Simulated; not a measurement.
Basis sets compared for trans-Mn(NH3)2(malonaldehydate)2 (C6H12MnN2O4). The state is a sextet with charge 0. Geometry PBE-D4/def2-SVP. The program on 2 threads of AMD EPYC 7R13 on a shared host and a share (18 GiB) of an NVIDIA H100 80GB HBM3; times are rough, and most runs start from earlier orbitals.

```xyz
25

C     2.150   -0.874   -1.889
C     3.087   -0.964   -0.829
C     2.736   -1.080    0.538
C    -2.201    1.078    1.908
C    -3.053    1.482    0.854
C    -2.792    1.270   -0.519
Mn   -0.135   -0.159    0.013
N    -1.026   -2.248    0.065
N     1.052    1.791   -0.094
O     0.890   -0.789   -1.797
O     1.574   -1.030    1.041
O    -1.092    0.469    1.823
O    -1.788    0.697   -1.041
H    -2.017   -2.358    0.316
H    -0.472   -2.803    0.731
H    -0.891   -2.673   -0.863
H     2.032    1.612   -0.357
H     1.063    2.275    0.814
H     0.664    2.447   -0.784
H     2.585   -0.876   -2.926
H     4.153   -1.034   -1.093
H     3.592   -1.231    1.251
H    -2.556    1.330    2.944
H    -3.984    2.004    1.122
H    -3.571    1.661   -1.229
```

Single mean-field runs in def2-TZVP are fitted with def2-universal-jkfit.

Binding counts from free atoms (C triplet, Mn sextet, N quartet, O triplet, H doublet) in the same basis, without a counterpoise term.

```csv
level,functions,energy (Eh),HOMO (eV),LUMO (eV),binding per atom (eV),wall time
PBE-D4/def2-SVP,259,-1795.8319,-3.13,-1.92,4.56,8.5 s
PBE0-D4/def2-SVP,259,-1795.8805,-5.22,-0.89,4.41,10 s
```

Question: Estimate the rows for PBE-D4/def2-TZVP (with forces), PBE0-D4/def2-TZVP.

Answer: 
```csv
level,functions,energy (Eh),HOMO (eV),LUMO (eV),binding per atom (eV),wall time
PBE-D4/def2-TZVP (with forces),489,-1796.7175,-3.38,-2.28,4.48,15 s
PBE0-D4/def2-TZVP,489,-1796.7537,-5.39,-1.19,4.34,15 s
```
